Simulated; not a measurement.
Sm V, 58 electrons, occupied as [Xe] 4f4. All-electron calculation, scalar-relativistic Kohn-Sham, LDA (Slater exchange, VWN5 correlation), spin-unpolarised, spherical densities, finite nucleus; Fermi nuclear charge, rms radius 5.0819 fm. Program: a radial shooting solver on a logarithmic mesh with Libxc functionals.

Normalised radial functions P(r) = r R(r), r in bohr:

r	3d	4s	4f
0.0009274	0.0000	0.0920	0.0000
0.001406	0.0000	0.1291	0.0000
0.002131	0.0001	0.1780	0.0000
0.00323	0.0004	0.2386	0.0000
0.004858	0.0012	0.3047	0.0000
0.007364	0.0038	0.3637	0.0000
0.01116	0.0117	0.3810	0.0000
0.01692	0.0350	0.3011	0.0002
0.02545	0.0975	0.0723	0.0008
0.03858	0.2573	-0.3011	0.0034
0.05848	0.6046	-0.6009	0.0136
0.08864	1.2017	-0.4013	0.0482
0.1333	1.8715	0.4028	0.1440
0.2021	2.1207	0.9060	0.3615
0.3063	1.5273	-0.0736	0.7088
0.4643	0.5868	-1.4372	1.0284
0.6983	0.0982	-1.2527	1.0644
1.059	0.0047	-0.3681	0.7848
1.605	0.0000	-0.0329	0.4018
2.432	0.0000	-0.0006	0.1272
3.658	0.0000	0.0000	0.0198

3d: eigenvalue -1119.7 eV, 0 radial nodes, <r> = 0.231 bohr, 90 % of the charge inside 0.360 bohr. 4s: eigenvalue -384.36 eV, 3 radial nodes at r = 0.0278, 0.111, 0.300 bohr, <r> = 0.578 bohr, 90 % of the charge inside 0.829 bohr. 4f: eigenvalue -52.235 eV, 0 radial nodes, <r> = 0.845 bohr, 90 % of the charge inside 1.41 bohr.

Run time: the calculation behind this needed 0.12 s of wall time on one thread (processor not recorded).
